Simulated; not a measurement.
Coupled-cluster diagnostics for [FeCp(C5H4CCH)]+ (C12H10Fe⁺).

Geometry of the doublet (PBE-D4/def2-SVP):

```
atom    x (Å)    y (Å)    z (Å)
 Fe1   0.1168  -0.3866   0.1308
  C2  -1.1301   0.0512   1.7167
  C3  -0.1393  -0.8860   2.1678
  C4  -0.2659  -2.0777   1.3868
  C5  -1.3264  -1.8865   0.4451
  C6  -1.8690  -0.5702   0.6454
  H7  -1.2934   1.0603   2.1169
  H8   0.6026  -0.7108   2.9579
  H9   0.3742  -2.9666   1.4625
 H10  -1.6548  -2.6125  -0.3100
 H11  -2.6999  -0.1220   0.0854
 C12   0.5334   1.3211  -1.1139
 C13  -0.2499   2.4963  -1.2074
 C14  -0.9066   3.5260  -1.3150
 C15   0.3603   0.1152  -1.8916
 C16   1.3429  -0.8382  -1.4640
 C17   2.1061  -0.2448  -0.3971
 C18   1.5956   1.0751  -0.1655
 H19  -1.4769   4.4427  -1.4179
 H20  -0.3899  -0.0223  -2.6802
 H21   1.4871  -1.8421  -1.8835
 H22   2.9369  -0.7148   0.1447
 H23   1.9463   1.7931   0.5863
```

Correlated methods freeze 17 core orbitals; core or outer-core shells of Fe are correlated, in sets that lack core-valence functions.

Geometry of the charge 1 quartet (PBE-D4/def2-SVP):

```
atom   x (Å)   y (Å)   z (Å)
 Fe1   0.320   0.102  -0.054
  C2   1.680   1.289   0.985
  C3   2.417   0.276   0.282
  C4   2.140  -1.001   0.913
  C5   1.190  -0.791   1.929
  C6   0.850   0.619   1.946
  H7   1.712   2.371   0.794
  H8   3.140   0.446  -0.527
  H9   2.564  -1.965   0.606
 H10   0.731  -1.563   2.560
 H11   0.151   1.100   2.644
 C12  -1.698   0.295  -1.001
 C13  -2.501   1.448  -0.851
 C14  -3.209   2.442  -0.717
 C15  -1.635  -0.832  -0.067
 C16  -0.700  -1.779  -0.577
 C17  -0.077  -1.203  -1.733
 C18  -0.719   0.056  -2.013
 H19  -3.844   3.314  -0.612
 H20  -2.277  -0.944   0.815
 H21  -0.458  -2.751  -0.130
 H22   0.700  -1.670  -2.352
 H23  -0.476   0.741  -2.837
```

Geometry of the charge 1 sextet (PBE-D4/def2-SVP):

```csv
atom,x (Å),y (Å),z (Å)
Fe1,0.3039,0.1646,-0.5525
C2,0.3659,2.3649,-0.3606
C3,1.6630,1.8922,-0.7759
C4,2.2405,1.1678,0.3210
C5,1.3127,1.2010,1.4061
C6,0.1548,1.9305,0.9903
H7,-0.3159,2.9866,-0.9578
H8,2.1396,2.0890,-1.7469
H9,3.2269,0.6857,0.3262
H10,1.4524,0.7257,2.3859
H11,-0.7398,2.1271,1.5963
C12,-1.4328,-1.3191,-0.2560
C13,-2.7448,-0.8207,-0.3832
C14,-3.8928,-0.3914,-0.4926
C15,-0.6828,-1.4613,0.9712
C16,0.6112,-1.9505,0.6468
C17,0.7001,-2.0963,-0.7742
C18,-0.5415,-1.6799,-1.3508
H19,-4.9085,-0.0215,-0.5856
H20,-1.0676,-1.2290,1.9718
H21,1.4141,-2.1653,1.3631
H22,1.5698,-2.4687,-1.3326
H23,-0.8284,-1.7316,-2.4099
```

(1) Estimate the CCSD(T) correlation energy, the shares of MP2 and (T), T1 and the reference's ⟨S²⟩ for: charge 1, doublet, own geometry in def2-SVP; charge 1, quartet, own geometry in def2-SVP; charge 1, sextet, own geometry in def2-SVP; and the rough time on 2 threads of AMD EPYC 7R13 on a shared host and a share (18 GiB) of an NVIDIA H100 80GB HBM3.

Results:

(1) 
```tsv
state	basis	correlation (eV)	MP2 share (%)	(T) share (%)	T1	⟨S²⟩ (pure)	wall time	remarks
charge 1, doublet, own geometry	def2-SVP	-58.915	91.0	5.3	0.053	1.74 (0.75)	49 s	flagged by the program, large T1, spin-contaminated
charge 1, quartet, own geometry	def2-SVP	-56.135	90.2	4.9	0.050	4.94 (3.75)	77 s	large T1, spin-contaminated
charge 1, sextet, own geometry	def2-SVP	-55.339	90.1	4.8	0.054	9.13 (8.75)	58 s	large T1, spin-contaminated
```
Customary marks for T1 are 0.02 (closed shells), 0.045 (open shells) and about 0.05 (3d metals). T1 exceeds 0.02 in 3 of 3 rows and 0.045 in 3; the higher it lies, the less the single-reference result can be trusted.
